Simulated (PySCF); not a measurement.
Species: Ru(C5H4Me)(CO)2F, C8H7FO2Ru (singlet state).
Structure used (PBE0-D3(BJ)/def2-SVP), in Å, numbered top down from 1:
```xyz
19
C8H7FO2Ru angstrom
Ru    -0.123    0.426   -0.907
C      0.101   -0.821    1.007
C     -0.014   -2.301    0.928
C      1.285   -0.062    0.778
C      0.936    1.334    0.788
C     -0.463    1.430    1.015
C     -0.984    0.095    1.143
H     -0.233   -2.554   -0.127
H     -0.832   -2.673    1.559
H      0.924   -2.791    1.222
H      2.282   -0.478    0.640
H      1.628    2.168    0.684
H     -1.034    2.353    1.116
H     -2.021   -0.175    1.336
C      1.069    1.008   -2.216
O      1.833    1.396   -2.975
C     -1.557    1.217   -1.794
O     -2.449    1.739   -2.287
F     -0.411   -1.318   -1.827
```

Definitions: NICS(0) = −σiso at the ring centroid; NICS(1) = −σiso and NICS(1)zz = −σzz at ±1 Å along the ring normal z. Level: GIAO KT2/pcSseg-1 (def2-TZVP on Ru) (PySCF, non-relativistic apart from core potentials, gas phase) on the PBE0-D3(BJ)/def2-SVP geometry, one conformer. Atoms past krypton carry core potentials. Spin–orbit coupling is left out although an atom past zinc is present.

Ring bond lengths (Å): C2–C4 1.425, C4–C5 1.439, C5–C6 1.421, C6–C7 1.439, C7–C2 1.426.

Question: What do the NICS probes read (ppm)?

Answer: 
```json
{"ring": "C2–C4–C5–C6–C7", "type": "5-membered carbocycle", "NICS(0)": "-22.9", "NICS(1), two faces": "-46.5 / -10.8", "NICS(1)zz, two faces": "8.4 / -24.1", "rms pucker (Å)": "0.00", "centre to ring atoms, mean (Å)": "1.22"}
```

Question: What do they say, and how far can they be read as aromaticity?

Answer: 
- C2–C4–C5–C6–C7: mean NICS(1)zz -7.9 ppm, shielded. C2, C4, C5, C6, C7 have four or more neighbours, so the value isn't read as a sign of a π ring current. The two faces differ by 32.5 ppm, so no symmetry operation interchanges them. NICS(0) lies 6 ppm above the mean NICS(1).

Question: What field does 14.1 T along the ring normal induce along that normal at the second NICS(1) probe listed for ring C2–C4–C5–C6–C7, 1 Å off the ring?

Answer: NICSzz × B0 = -24.1 ppm × 14.1 T = -340 μT, against the applied field.

Question: Give the inner angles of the rings.

Answer: 
- C2–C4–C5–C6–C7: C2 107.8°, C4 108.3°, C5 107.8°, C6 107.9°, C7 108.2°; sum 540.0° against 540° for a flat convex ring.

Question: How do the values depend on the level or the medium?

Answer: 
```
                               level  NICS(0), C2–C4–C5–C6–C7  mean NICS(1)zz, C2–C4–C5–C6–C7
 KT2/pcSseg-1 (def2-TZVP on Ru), gas                    -22.9                            -7.9
PBE0/pcSseg-1 (def2-TZVP on Ru), gas                    -23.4                            -1.3
```

The geometry is the same throughout.

Wall time of the runs with 19 atoms in the input: PBE0/pcSseg-1 Ru:def2-TZVP NMR shielding, 4.7 min; KT2/pcSseg-1 Ru:def2-TZVP NMR shielding, 5.2 min. They ran on one thread of Intel Xeon at 2.5 GHz. This isn't a like-for-like benchmark. The hosts were shared with other jobs.
